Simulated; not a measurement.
Am28+, configuration [Kr] 4d10 4f14 5s2 5p5 (the NIST ground configuration).

Calculated with a radial shooting solver on a logarithmic mesh with Libxc functionals: Dirac Kohn-Sham, B86b exchange with PBE correlation, spin-unpolarised, spherical densities, finite nucleus; open shells fill j = l - 1/2 first; Fermi nuclear charge, rms radius 5.9048 fm.

Energy parts (eV):
part                       energy
total                  -821132.74
kinetic                1024213.50
electron-nucleus      -2083743.56
Hartree                 251449.14
exchange-correlation    -13051.82

Orbitals (lengths in bohr, moments of r in powers of bohr; <r^-3> diverges for s and p1/2):
orbital  occ.  eigenvalue (eV)  <r^-3>       <r^4>
1s1/2       2        -125861.6       -   1.652e-07
2s1/2       2        -24422.25       -  0.00002202
2p1/2       2        -23632.95       -  0.00001243
2p3/2       4        -19136.75   39750  0.00002480
3s1/2       2        -6787.379       -   0.0007787
3p1/2       2        -6421.878       -   0.0006545
3p3/2       4        -5374.640   10030    0.001080
3d3/2       4        -4792.819    1792   0.0006762
3d5/2       6        -4583.831    1353   0.0007790
4s1/2       2        -2298.564       -     0.01520
4p1/2       2        -2130.575       -     0.01524
4p3/2       4        -1848.999    2742     0.02363
4d3/2       4        -1580.773   465.7     0.02381
4d5/2       6        -1528.911   342.4     0.02674
4f5/2       6        -1176.545   87.64     0.02491
4f7/2       8        -1162.327   81.79     0.02626
5s1/2       2        -1030.521       -      0.2051
5p1/2       2        -959.0842       -      0.2266
5p3/2       3        -874.2857   851.6      0.3200

The highest occupied level is 5p3/2 at -874.29 eV. For comparison, the ionisation energy in NIST's Atomic Spectra Database is 900 eV (theoretical). In exact Kohn-Sham theory the highest level is minus the ionisation energy; the functional's error, spin-orbit coupling or QED terms that a run lacks, the filling of open shells and the uncertainty of a tabulated value can all part the two. Summed over all electrons, <r^2> = 7.406 bohr^2, which gives a Langevin (diamagnetic) susceptibility term of -5.87 x 10^-6 cm^3/mol.

Run on one thread of a shared host, so times are rough (AMD EPYC 7R43 64-Core Processor): 0.11 s of CPU time, 0.11 s wall, 14 iterations on 2189 mesh points.

Beside tabulated values, note that spin-unpolarised runs miss the spin-polarisation part of the exchange energy of open shells.
